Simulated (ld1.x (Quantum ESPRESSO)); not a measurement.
Ta: PAW pseudisation with PBE, scalar-relativistic reference atom.

Input for ld1.x (Quantum ESPRESSO) 7.5:

```
&input
   title='Ta', zed=73., rel=1, dft='PBE', iswitch=3,
   config='[Xe] 4f14 5d3 6s0 6p0',
   nld=3, rlderiv=3.10, eminld=-3.0, emaxld=5.0, deld=0.02
 /
 &inputp
   pseudotype=3, lpaw=.true., tm=.true., lloc=-1, rcloc=1.50,
   nlcc=.true., new_core_ps=.true., rcore=1.65,
   which_augfun='PSQ', rmatch_augfun_nc=.true.,
   file_pseudopw='Ta.UPF', file_wfcaegen='ae.wfc', file_wfcncgen='nc.wfc', file_beta='beta', file_chi='chi', file_wfcusgen='us.wfc'
 /
6
6S  1  0   0.00   0.00  2.10  2.50  0.0
6S  1  0   0.00  -0.25  2.10  2.50  0.0
6P  2  1   0.00   0.00  2.65  2.85  0.0
6P  2  1   0.00   0.95  2.65  2.85  0.0
5D  3  2   3.00   0.00  1.70  1.95  0.0
5D  3  2   0.00   0.65  1.70  1.95  0.0
 &test
   configts(1)='5d3 6s0 6p0'
 /
```

Command:

```bash
ld1.x < Ta.in > Ta.out
```

Resulting log (shortened: banner, matrices, multipoles, cross overlaps and the repeated all-electron block are left out):

```
Program LD1 v.7.5
     --------------------------- All-electron run ----------------------------

     Ta
     scalar relativistic calculation

     atomic number is 73.00
     dft =PBE   lsd =0 sic =0 latt =0  beta=0.20 tr2=1.0E-14
     Exchange-correlation= PBE
                           (   1   4   3   4   0   0   0)
     mesh =1273 r(mesh) = 100.43799 a.u. xmin = -7.00 dx = 0.01250
     1 Ry =  13.60569312 eV, c = 137.03599908

     n l     nl                  e(Ry)          e(Ha)          e(eV)
     1 0     1S 1( 2.00)     -4952.9143     -2476.4571    -67387.8320
     2 0     2S 1( 2.00)      -851.9005      -425.9503    -11590.6970
     2 1     2P 1( 6.00)      -746.6224      -373.3112    -10158.3152
     3 0     3S 1( 2.00)      -196.0390       -98.0195     -2667.2465
     3 1     3P 1( 6.00)      -164.7314       -82.3657     -2241.2851
     4 0     4S 1( 2.00)       -40.8813       -20.4406      -556.2178
     4 1     4P 1( 6.00)       -30.6132       -15.3066      -416.5142
     3 2     3D 1(10.00)      -128.2256       -64.1128     -1744.5977
     5 0     5S 1( 2.00)        -6.5086        -3.2543       -88.5534
     5 1     5P 1( 6.00)        -4.0391        -2.0195       -54.9542
     4 2     4D 1(10.00)       -17.4756        -8.7378      -237.7678
     4 3     4F 1(14.00)        -2.9596        -1.4798       -40.2678
     5 2     5D 1( 3.00)        -1.3459        -0.6729       -18.3118
     6 0     6S 1( 0.00)        -1.3548        -0.6774       -18.4333
     6 1     6P 1( 0.00)        -0.9218        -0.4609       -12.5421

     final scf error:  3.5E-16 reached in  28 iterations

     Etot =  -31207.404856 Ry,  -15603.702428 Ha, -424598.373629 eV

     Ekin =   34294.401988 Ry,   17147.200994 Ha,  466599.109286 eV
     Encl =  -76998.789005 Ry,  -38499.394503 Ha,-1047621.894050 eV
     Eh   =   12126.435097 Ry,    6063.217548 Ha,  164988.554602 eV
     Exc  =    -629.452935 Ry,    -314.726467 Ha,   -8564.143468 eV

     normalization and overlap integrals

     s(1S/1S) =  1.000000  <r> =   0.0187  <r2> =    0.0005  r(max) =   0.0116
     s(2S/2S) =  1.000000  <r> =   0.0789  <r2> =    0.0074  r(max) =   0.0670
     s(2P/2P) =  1.000000  <r> =   0.0706  <r2> =    0.0061  r(max) =   0.0549
     s(3S/3S) =  1.000000  <r> =   0.2048  <r2> =    0.0479  r(max) =   0.1891
     s(3P/3P) =  1.000000  <r> =   0.2049  <r2> =    0.0487  r(max) =   0.1868
     s(4S/4S) =  1.000000  <r> =   0.4587  <r2> =    0.2376  r(max) =   0.4315
     s(4P/4P) =  1.000000  <r> =   0.4877  <r2> =    0.2706  r(max) =   0.4480
     s(3D/3D) =  1.000000  <r> =   0.1856  <r2> =    0.0404  r(max) =   0.1529
     s(5S/5S) =  1.000000  <r> =   1.1003  <r2> =    1.3611  r(max) =   0.9847
     s(5P/5P) =  1.000000  <r> =   1.2911  <r2> =    1.8910  r(max) =   1.1298
     s(4D/4D) =  1.000000  <r> =   0.5230  <r2> =    0.3172  r(max) =   0.4593
     s(4F/4F) =  1.000000  <r> =   0.6391  <r2> =    0.5200  r(max) =   0.4424
     s(5D/5D) =  1.000000  <r> =   1.9872  <r2> =    4.6506  r(max) =   1.5443
     s(6S/6S) =  1.000000  <r> =   2.8941  <r2> =    9.3827  r(max) =   2.5781
     s(6P/6P) =  1.000000  <r> =   3.6270  <r2> =   14.7365  r(max) =   3.2286

     ------------------------ End of All-electron run ------------------------

     --------------------- Generating PAW atomic setup --------------------

      Generating local potential from pseudized AE potential:
      Matching radius rcloc =   1.5000

      Local pseudo, rcloc= 1.506 Estimated cut-off energy=    10.62 Ry

      Computing core charge for nlcc:

       r > 1.66 : true rho core
      Core charge pseudized with two Bessel functions
      Integrated core pseudo-charge :  15.02
      Wfc-us  6S rcutus= 2.483  Estimated cut-off energy=     7.08 Ry
      Wfc-us  6S rcutus= 2.483  Estimated cut-off energy=     8.68 Ry
      Wfc-us  6P rcutus= 2.885  Estimated cut-off energy=     8.69 Ry
      Wfc-us  6P rcutus= 2.885  Estimated cut-off energy=    12.12 Ry
      Wfc-us  5D rcutus= 1.934  Estimated cut-off energy=    30.38 Ry
      Wfc-us  5D rcutus= 1.934  Estimated cut-off energy=    40.21 Ry

     Required augmentation: PSQ   radius:    2.850000

     Q pseudized with Bessel functions
     Expected ecutrho=     143.4245 due to l1=  2   l2=  2

     Estimated PAW energy = -633.743070 Ryd

     ------------------- End of pseudopotential generation -------------------

     Computing logarithmic derivative in   3.09043
     Computing logarithmic derivative in   3.09043
     Computing the partial wave expansion
     R is outside the sphere for l=    0 j= 0.00
     R is outside the sphere for l=    0 j= 0.00
     R is outside the sphere for l=    1 j= 0.00
     R is outside the sphere for l=    1 j= 0.00
     R is outside the sphere for l=    2 j= 0.00
     R is outside the sphere for l=    2 j= 0.00

     ---------------------- Testing the pseudopotential ----------------------

     Ta
     scalar relativistic calculation

     atomic number is 73.00   valence charge is  5.00
     dft = SLA  PW   PBX  PBC   lsd =0 sic =0 latt =0  beta=0.20 tr2=1.0E-14
     mesh =1273 r(mesh) = 100.43799 xmin = -7.00 dx = 0.01250

     n l     nl             e AE (Ry)        e PS (Ry)    De AE-PS (Ry)
     3 2     5D   1( 3.00)       -1.34589       -1.34590        0.00000
     1 0     6S   1( 0.00)       -1.35483       -1.35483        0.00000
     2 1     6P   1( 0.00)       -0.92183       -0.92183        0.00000

     eps = 1.9E-16  iter =  3

     Etot =  -31207.404856 Ry,  -15603.702428 Ha, -424598.373629 eV
     Etotps =  -633.743075 Ry,    -316.871537 Ha,   -8622.513797 eV

     Ekin =      27.503488 Ry,      13.751744 Ha,     374.204023 eV
     Encl =     -35.902351 Ry,     -17.951176 Ha,    -488.476370 eV
     Ehrt =       4.108718 Ry,       2.054359 Ha,      55.901954 eV
     Ecxc =    -629.452930 Ry,    -314.726465 Ha,   -8564.143403 eV
     (Ecc =     -24.237040 Ry,     -12.118520 Ha,    -329.761728 eV)

     ---------------------- End of pseudopotential test ----------------------
```

Note: ghost states, extra bound levels that the all-electron valence spectrum of the same l lacks: s at -164.3 eV, p at -51.3 eV. A true bound ghost makes a file unfit for plane-wave use.

Generation and configuration tests took about 1.2 s on one core of a shared server CPU.
